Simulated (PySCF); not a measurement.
An unknown gives this computed stick spectrum. Level of theory: TDDFT CAM-B3LYP/def2-SVPD, vertical, gas phase, core orbitals frozen in the response in PySCF. Geometries: GFN2-xTB, one conformer each.

```
state  ν̃ (cm⁻¹)       f     main configurations (H = HOMO, L = LUMO)
   S1      57060  0.0071                                  H-1→L (86%)
   S2      59850   0.133                                    H→L (92%)
   S3      61730   0.013                                  H→L+1 (83%)
   S4      62430  0.0007                   H-1→L+1 (56%), H-2→L (17%)
   S5      62620  0.0017  H-2→L+1 (19%), H-2→L+5 (16%), H-2→L+4 (12%)
   S6      64670   0.025                   H-1→L+1 (30%), H-2→L (24%)
   S7      65530   0.013      H-3→L (17%), H-4→L (11%), H-1→L+8 (10%)
   S8      65880  0.0001        H-3→L (40%), H-4→L (25%), H→L+3 (20%)
```

Triplets computed (Tamm–Dancoff): 6.36, 6.54, 6.69 eV.

Orbital energies (eV): HOMO-3 -11.18, HOMO-2 -10.57, HOMO-1 -10.01, HOMO -9.99, LUMO 0.52, LUMO+1 0.87, LUMO+2 1.38.

Question: Which candidate is it? All have the formula C4H7NSi.
A. `N[SiH]1C=CC=C1`
B. `N#CC1C[SiH2]C1`
C. `[H]/N=C\CC#C[SiH3]`

Answer: B. Its S1, at 7.08 eV, is the highest among the candidates; the nearest of the others has S1 at 5.35 eV. S1 is HOMO-1→LUMO (86%). Löwdin shares by element: HOMO (one of a set within 0.03 eV) carbon 53% or more, silicon 23%, hydrogen 4% or more (atoms not listed hold the other 19%); LUMO silicon 31%, carbon 21% or more, hydrogen 11% or more (atoms not listed hold the other 37%). At the same level the other candidates give, for their lowest levels:
- `[H]/N=C\CC#C[SiH3]`: 5.35 eV (f 0.004); 6.09 eV (f 0.000); 6.35 eV (f 0.001); 6.38 eV (f 0.003); 7.25 eV (f 0.047); T1 4.51 eV; HOMO -9.04, LUMO 0.96 eV
- `N[SiH]1C=CC=C1`: 4.19 eV (f 0.039); 4.95 eV (f 0.013); 6.01 eV (f 0.007); 6.49 eV (f 0.009); 6.60 eV (f 0.039); T1 2.54 eV; HOMO -7.81, LUMO -0.42 eV

Timing: 3 timed runs behind this (TDDFT CAM-B3LYP/def2-SVPD; inputs of 13 atoms) took 22 to 27 s of wall time each, on one thread of Arm Neoverse V1 (where recorded). Some hosts were shared, so the times are rough.
